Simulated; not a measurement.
Wavefunction ladder for `CB1[CH2][Zn][N](C)[AsH]1`

Cartesian coordinates in Å:
```
C 0.3437 -2.2982 1.2618
B 0.5433 -1.1554 0.2035
C 0.6532 -1.4266 -1.2961
Zn -0.6005 0.1026 -1.5838
N -0.3221 1.6051 -0.5598
C -0.7297 2.9785 -0.4552
As 0.4930 0.8050 0.9187
H 1.2441 -2.9232 1.2950
H 0.1254 -1.9632 2.2777
H -0.4653 -2.9665 0.9437
H 0.4954 -2.4341 -1.6713
H 1.4502 -0.9131 -1.8480
H -0.9868 3.3727 -1.4431
H 0.0790 3.6050 -0.0550
H -1.6051 3.1294 0.1939
H -0.7177 0.4821 1.8180
```

Charge 0, multiplicity 1. For Zn the d shell is correlated and the shells below it are frozen. Correlated methods include outer-core shells of As, which these sets cover unevenly. Scalar relativity is left out up to krypton. The structure was optimised at the PBE0-D4/def2-TZVP level. Frozen core, restricted reference.

```json
{"basis": "def2-SVP", "HF (Eh)": "-4209.26904", "MP2 corr.": "-1.22444"}
{"basis": "def2-TZVPP", "HF (Eh)": "-4210.01038", "MP2 corr.": "-1.62098"}
{"basis": "def2-QZVPP", "HF (Eh)": "-4210.10649", "MP2 corr.": "-1.99169"}
```

**Question.** Estimate the CCSD correlation energy and the (T) correction in each basis where they were run (hartree).

**Answer.** 
```tsv
basis	CCSD corr.	(T)
def2-SVP	-1.25677	-0.04335
def2-TZVPP	-1.61281	-0.06809
```

Wall times of runs on this molecule (16 atoms): PBE0-D4/def2-SVP single point, 10 s on 2 threads; PBE0-D4/def2-TZVP vibrational analysis, 4.4 min on one NVIDIA H100 GPU, with 2 threads. The processor was AMD EPYC 7R13. The hosts and some GPUs were shared with other jobs. The program was a development build.
